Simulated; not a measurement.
The numbers below are computed, except where a source is named.
All-electron atom: Pa5+ in [Rn]. Level of theory: scalar-relativistic Kohn-Sham, PBE, spin-unpolarised, spherical densities, point nucleus (a radial shooting solver on a logarithmic mesh with Libxc functionals).

Radial electron density D(r) = 4 pi r^2 rho(r):

| r (bohr) | D(r) (e/bohr) |
|---|---|
| 0.002567 | 64.30 |
| 0.002988 | 74.59 |
| 0.003507 | 86.02 |
| 0.004083 | 97.02 |
| 0.004753 | 107.6 |
| 0.005533 | 117.0 |
| 0.006493 | 124.8 |
| 0.007559 | 129.5 |
| 0.0088 | 131.1 |
| 0.01024 | 129.4 |
| 0.01193 | 125.1 |
| 0.014 | 119.6 |
| 0.01629 | 115.7 |
| 0.01897 | 115.8 |
| 0.02208 | 122.0 |
| 0.02591 | 135.5 |
| 0.03017 | 152.5 |
| 0.03512 | 168.6 |
| 0.04088 | 177.7 |
| 0.04759 | 175.7 |
| 0.05585 | 162.7 |
| 0.06502 | 147.8 |
| 0.0757 | 140.8 |
| 0.08812 | 147.4 |
| 0.1034 | 163.2 |
| 0.1204 | 171.1 |
| 0.1402 | 160.1 |
| 0.1632 | 133.4 |
| 0.1899 | 109.2 |
| 0.2229 | 104.3 |
| 0.2595 | 115.6 |
| 0.3021 | 122.3 |
| 0.3517 | 109.4 |
| 0.4127 | 80.21 |
| 0.4804 | 55.17 |
| 0.5593 | 42.55 |
| 0.6511 | 38.33 |
| 0.758 | 33.93 |
| 0.8896 | 25.92 |
| 1.036 | 18.13 |
| 1.206 | 13.00 |
| 1.403 | 10.19 |
| 1.647 | 7.796 |
| 1.917 | 5.203 |
| 2.232 | 2.773 |
| 2.599 | 1.137 |
| 3.025 | 0.3491 |
| 3.55 | 0.07001 |
| 4.133 | 0.01015 |
| 4.811 | 0.0009358 |

D(r) has 4 maxima, at r = 0.00873, 0.0429, 0.120, 0.297 bohr, and minima at 0.0175, 0.0757, 0.212 bohr, inside which lie 1.84, 10.82, 30.10 electrons.

Time and hardware: the calculation behind this took 0.19 s of wall time on one thread (processor not recorded).
